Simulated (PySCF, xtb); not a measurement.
Al(F)(Me)2(OH2) (C2H8AlFO), SMILES O.[CH3][Al]([CH3])[F] (of its parts, which are bonded in the computed structure), neutral, multiplicity 1.

GFN2-xTB (xtb) at its own geometry gives an orbital gap of 6.33 eV and a dipole moment of 5.35 D.

The structure is a stationary point at B3LYP-D3(BJ)/def2-SVP. The structure was generated by enumeration; whether it is a known compound was not checked.

Question: What does PBE0/def2-TZVP in PySCF give? (Estimate from the structure and the level; the computed values follow.)

Answer: gap 7.04 eV (levels -7.30 and -0.26 eV), dipole 3.68 D.
